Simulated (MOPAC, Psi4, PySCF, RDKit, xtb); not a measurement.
Torsional profile of SMILES [SiH3]c1cccc(-c2ccccc2)c1 (C12H12Si). Scanned: dihedral C5–C6–C7–C8; all other coordinates were relaxed at GFN2-xTB. Points at φ and −φ are mirror images.

Atom numbering (GFN2-xTB optimised geometry, Å):
```
25

Si    -3.9036    -1.1292     0.4630
C     -2.4651     0.0408     0.1141
C     -2.7049     1.3764    -0.1995
C     -1.6608     2.2441    -0.4621
C     -0.3541     1.7929    -0.4171
C     -0.0815     0.4643    -0.1026
C      1.3052    -0.0242    -0.0479
C      1.7202    -0.8691     0.9786
C      3.0245    -1.3244     1.0310
C      3.9335    -0.9482     0.0564
C      3.5306    -0.1111    -0.9705
C      2.2283     0.3499    -1.0214
C     -1.1463    -0.3931     0.1589
H     -3.3729    -2.4544     0.7869
H     -4.7624    -1.2073    -0.7219
H     -4.6811    -0.6105     1.5921
H     -3.7230     1.7381    -0.2374
H     -1.8639     3.2787    -0.7005
H      0.4613     2.4764    -0.6055
H      1.0188    -1.1530     1.7499
H      3.3345    -1.9742     1.8368
H      4.9519    -1.3059     0.0970
H      4.2345     0.1826    -1.7360
H      1.9150     0.9906    -1.8332
H     -0.9387    -1.4301     0.3841
```

Computed with: AM1, restricted, heats of formation // GFN2-xTB (MOPAC); MMFF94 // GFN2-xTB (RDKit); UFF // GFN2-xTB (RDKit); GFN1-xTB // GFN2-xTB (xtb); RHF/3-21G = restricted Hartree-Fock/3-21G, density fitting // GFN2-xTB in PySCF 2.14.0; PBE-D3(BJ)/def2-SVP // GFN2-xTB (Psi4).

Energies in mEh, each method relative to its own lowest point.

```json
[
 {"φ / °": "-160", "AM1": "1.5", "MMFF94": "4.3", "UFF": "4.0", "GFN1-xTB": "1.3", "RHF/3-21G": "3.3", "PBE-D3(BJ)/def2-SVP": "0.6"},
 {"φ / °": "-140", "AM1": "0.0", "MMFF94": "0.8", "UFF": "0.0", "GFN1-xTB": "0.0", "RHF/3-21G": "0.2", "PBE-D3(BJ)/def2-SVP": "0.0"},
 {"φ / °": "-120", "AM1": "0.7", "MMFF94": "0.0", "UFF": "1.1", "GFN1-xTB": "0.9", "RHF/3-21G": "0.0", "PBE-D3(BJ)/def2-SVP": "1.8"},
 {"φ / °": "-100", "AM1": "1.7", "MMFF94": "0.3", "UFF": "3.5", "GFN1-xTB": "2.4", "RHF/3-21G": "0.8", "PBE-D3(BJ)/def2-SVP": "4.1"},
 {"φ / °": "-80", "AM1": "1.6", "MMFF94": "0.3", "UFF": "3.5", "GFN1-xTB": "2.4", "RHF/3-21G": "0.8", "PBE-D3(BJ)/def2-SVP": "4.1"},
 {"φ / °": "-60", "AM1": "0.7", "MMFF94": "0.0", "UFF": "1.1", "GFN1-xTB": "0.9", "RHF/3-21G": "0.0", "PBE-D3(BJ)/def2-SVP": "1.8"},
 {"φ / °": "-40", "AM1": "0.0", "MMFF94": "0.8", "UFF": "0.0", "GFN1-xTB": "0.0", "RHF/3-21G": "0.2", "PBE-D3(BJ)/def2-SVP": "0.0"},
 {"φ / °": "-20", "AM1": "1.5", "MMFF94": "4.2", "UFF": "4.0", "GFN1-xTB": "1.3", "RHF/3-21G": "3.3", "PBE-D3(BJ)/def2-SVP": "0.6"},
 {"φ / °": "0", "AM1": "3.6", "MMFF94": "7.7", "UFF": "13.7", "GFN1-xTB": "3.1", "RHF/3-21G": "6.3", "PBE-D3(BJ)/def2-SVP": "1.8"},
 {"φ / °": "20", "AM1": "1.5", "MMFF94": "4.2", "UFF": "4.0", "GFN1-xTB": "1.3", "RHF/3-21G": "3.3", "PBE-D3(BJ)/def2-SVP": "0.6"},
 {"φ / °": "40", "AM1": "0.0", "MMFF94": "0.8", "UFF": "0.0", "GFN1-xTB": "0.0", "RHF/3-21G": "0.2", "PBE-D3(BJ)/def2-SVP": "0.0"},
 {"φ / °": "60", "AM1": "0.7", "MMFF94": "0.0", "UFF": "1.1", "GFN1-xTB": "0.9", "RHF/3-21G": "0.0", "PBE-D3(BJ)/def2-SVP": "1.8"},
 {"φ / °": "80", "AM1": "1.6", "MMFF94": "0.3", "UFF": "3.5", "GFN1-xTB": "2.4", "RHF/3-21G": "0.8", "PBE-D3(BJ)/def2-SVP": "4.1"},
 {"φ / °": "100", "AM1": "1.7", "MMFF94": "0.3", "UFF": "3.5", "GFN1-xTB": "2.4", "RHF/3-21G": "0.8", "PBE-D3(BJ)/def2-SVP": "4.1"},
 {"φ / °": "120", "AM1": "0.7", "MMFF94": "0.0", "UFF": "1.1", "GFN1-xTB": "0.9", "RHF/3-21G": "0.0", "PBE-D3(BJ)/def2-SVP": "1.8"},
 {"φ / °": "140", "AM1": "0.0", "MMFF94": "0.8", "UFF": "0.0", "GFN1-xTB": "0.0", "RHF/3-21G": "0.2", "PBE-D3(BJ)/def2-SVP": "0.0"},
 {"φ / °": "160", "AM1": "1.5", "MMFF94": "4.3", "UFF": "4.0", "GFN1-xTB": "1.3", "RHF/3-21G": "3.3", "PBE-D3(BJ)/def2-SVP": "0.6"},
 {"φ / °": "180", "AM1": "3.6", "MMFF94": "7.7", "UFF": "13.7", "GFN1-xTB": "3.1", "RHF/3-21G": "6.3", "PBE-D3(BJ)/def2-SVP": "1.8"}
]
```

Root-mean-square difference from the PBE-D3(BJ)/def2-SVP profile, itself a level with limits, after the best constant shift (mEh): AM1 1.4, MMFF94 3.3, UFF 3.9, GFN1-xTB 1.0, RHF/3-21G 2.6.

MMFF94 has few fitted parameters for silicon.
